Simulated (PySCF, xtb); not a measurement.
B(H)2(Cl)(HOMe) (CH₆BClO), SMILES BCl.CO (of its parts, which are bonded in the computed structure), neutral, multiplicity 1.

Harmonic wavenumbers (cm⁻¹) from xtb 6.7.1 with GFN2-xTB at its own minimum, in rising order: 116, 183, 221, 332, 451, 600, 712, 837, 924, 1012, 1037, 1068, 1136, 1192, 1253, 1386, 1445, 1461, 2488, 2543, 2995, 3014, 3031, 3469.

**Question.** What does PySCF with PBE-D3(BJ)/def2-SVP give at its own minimum? (Estimate from the structure and the level; the computed values follow.)

**Answer.** 117, 181, 239, 334, 514, 594, 730, 821, 895, 978, 1054, 1132, 1141, 1152, 1294, 1391, 1413, 1431, 2429, 2514, 2984, 3092, 3125, 3672. Paired by order, the mean absolute difference is 37 cm⁻¹ and the zero-point energies are 47.0 and 47.5 kcal/mol.
